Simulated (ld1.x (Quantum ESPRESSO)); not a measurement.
## Pseudopotential generation for V: ultrasoft, PBEsol, scalar-relativistic.

ld1.x (Quantum ESPRESSO) 7.5 was run on this input:

```
&input
   title='V', zed=23., rel=1, dft='PBESOL', iswitch=3,
   config='[Ar] 3d3 4s1 4p1 4f-2',
   nld=4, rlderiv=2.40, eminld=-5.0, emaxld=5.0, deld=0.02
 /
 &inputp
   pseudotype=3, tm=.true., lloc=-1, rcloc=1.30,
   nlcc=.false.,
   file_pseudopw='V.UPF', file_wfcaegen='ae.wfc', file_wfcncgen='nc.wfc', file_beta='beta', file_chi='chi', file_wfcusgen='us.wfc'
 /
8
4S  1  0   1.00   0.00  1.75  2.10  0.0
4S  1  0   0.00   0.10  1.75  2.10  0.0
3P  2  1   6.00   0.00  1.65  2.10  0.0
4P  3  1   1.00   0.00  1.65  2.10  0.0
3D  3  2   3.00   0.00  0.85  1.15  0.0
3D  3  2   0.00  -0.10  0.85  1.15  0.0
4F  4  3  -2.00   0.40  2.10  2.20  0.0
4F  4  3  -2.00   2.40  2.10  2.20  0.0
 &test
   configts(1)='3p6 3d3 4s1 4p1'
 /
```

Command:

```bash
ld1.x < V.in > V.out
```

Output (shortened: banner, matrices, multipoles, cross overlaps and the repeated all-electron block are left out):

```
[... start of the log left out ...]
      Wfc-us  4F rcutus= 2.202  Estimated cut-off energy=    28.92 Ry

      Wfc   4F  rcut= 2.095  Using Troullier-Martins method
      Wfc-us  4F rcutus= 2.202  Estimated cut-off energy=    30.93 Ry

       Warning: n=1, l=0 expected 0 nodes, found 1
       Setting wfc to zero for this iteration
       (This warning will only be printed once per wavefunction)

       Zero norm: self consistency problem; state:  3 (l=  0, j=0.0)

     ------------------- End of pseudopotential generation -------------------

     Computing logarithmic derivative in   2.38876

       Warning: n=2, l=1 expected 0 nodes, found 1
       Setting wfc to zero for this iteration
       (This warning will only be printed once per wavefunction)

       Zero norm: self consistency problem; state:  1 (l=  1, j=0.0)
       Zero norm: self consistency problem; state:  3 (l=  0, j=0.0)
       Zero norm: self consistency problem; state:  1 (l=  1, j=0.0)

       Warning: n=3, l=2 expected 0 nodes, found 1
       Setting wfc to zero for this iteration
       (This warning will only be printed once per wavefunction)

       Zero norm: self consistency problem; state:  2 (l=  2, j=0.0)
       Zero norm: self consistency problem; state:  3 (l=  0, j=0.0)

 %%%%%%%%%%%%%%%%%%%%%%%%%%%%%%%%%%%%%%%%%%%%%%%%%%%%%%%%%%%%%%%%%%%%%%%%%%%%%%
     Error in routine chargeps (1):
     negative rho
 %%%%%%%%%%%%%%%%%%%%%%%%%%%%%%%%%%%%%%%%%%%%%%%%%%%%%%%%%%%%%%%%%%%%%%%%%%%%%%

     stopping ...
```

The run stopped because the pseudo-density turned negative during the self-consistent test, most likely because a state had been found with a wrong node count and its wave set to zero before.

The run took about 0.63 s on one core of a shared server CPU.
